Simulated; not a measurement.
Effect of the nuclear size on the hassium ion Hs3+, [Rn] 5f14 6d4 7s1. Calculated with a radial shooting solver on a logarithmic mesh with Libxc functionals: Dirac Kohn-Sham, exchange-only LDA, spin-unpolarised, spherical densities, finite nucleus; open shells are shared between the two j in proportion to 2j + 1; Fermi nuclear charge, rms radius 5.97 fm. The rms radius is varied about that value; shifts are against it.

rms radius (fm) = 5.0477: total energy shift (eV) -512; density at nucleus (e/bohr^3) 2.818e+07; 1s1/2 shift (meV) -186000; 2s1/2 shift (meV) -37700; 6s1/2 shift (meV) -168; 6p1/2 shift (meV) -17.0; 7s1/2 shift (meV) -26.0; 6d5/2 shift (meV) 5.59; 7p1/2 (empty) shift (meV) -1.25
rms radius (fm) = 5.6683: total energy shift (eV) -168; density at nucleus (e/bohr^3) 2.556e+07; 1s1/2 shift (meV) -60900; 2s1/2 shift (meV) -12400; 6s1/2 shift (meV) -55.1; 6p1/2 shift (meV) -5.59; 7s1/2 shift (meV) -8.50; 6d5/2 shift (meV) 1.83; 7p1/2 (empty) shift (meV) -0.413
rms radius (fm) = 5.9666: total energy shift (eV) 0; density at nucleus (e/bohr^3) 2.448e+07; 1s1/2 shift (meV) 0.000; 2s1/2 shift (meV) 0.000; 6s1/2 shift (meV) 0.000; 6p1/2 shift (meV) 0.000; 7s1/2 shift (meV) 0.000; 6d5/2 shift (meV) 0.000; 7p1/2 (empty) shift (meV) 0.000
rms radius (fm) = 6.4439: total energy shift (eV) 271; density at nucleus (e/bohr^3) 2.295e+07; 1s1/2 shift (meV) 98600; 2s1/2 shift (meV) 20000; 6s1/2 shift (meV) 89.0; 6p1/2 shift (meV) 9.08; 7s1/2 shift (meV) 13.7; 6d5/2 shift (meV) -2.96; 7p1/2 (empty) shift (meV) 0.675
rms radius (fm) = 7.4404: total energy shift (eV) 847; density at nucleus (e/bohr^3) 2.032e+07; 1s1/2 shift (meV) 308000; 2s1/2 shift (meV) 62300; 6s1/2 shift (meV) 278; 6p1/2 shift (meV) 28.6; 7s1/2 shift (meV) 42.8; 6d5/2 shift (meV) -9.26; 7p1/2 (empty) shift (meV) 2.13

Slopes of the eigenvalues against <r^2> in GHz/fm^2, as finite differences over the two radii next to the reference (eigenvalue slopes, not the field-shift constants of lines): 1s1/2 4110000, 2s1/2 832000, 6s1/2 3710, 6p1/2 378, 7s1/2 572, 6d5/2 -123, 7p1/2 (empty) 28.0.

Cost: 5 timed runs behind this needed 0.17 s of wall time each, on one thread (processor not recorded).
